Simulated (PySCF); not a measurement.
Protons, H atoms and electrons added to or taken from c1ccncc1. All species are isolated molecules in the gas phase. One relaxed conformer stands for each flexible species; it need not be the lowest. Strings in code marks are SMILES.

The HOMO from two functionals at the same geometries (PBE0-D4/def2-TZVP), both in PySCF: PBE-D3(BJ)/def2-TZVP and PBE0-D4/def2-TZVP. 

```csv
species,PBE-D3(BJ)/def2-TZVP (eV),PBE0-D4/def2-TZVP (eV)
proton added at C1 (`C1N=C[CH+]CC=1` (not the most basic site)),-11.60,-13.27
proton added at C2 (`C1=CN=CC[CH+]1` (not the most basic site)),-11.66,-13.23
proton added at C3 (`C1=CC[N+]C=C1` (not the most basic site)),-11.69,-13.28
proton added at N4 (`c1cc[nH+]cc1`),-12.47,-13.43
```

Over these rows, drawn at random from the members with no instability flagged (it was tested for open shells, ions and some series alone), PBE minus PBE0-D4: mean +1.45 eV, from +0.96 eV to +1.67 eV.
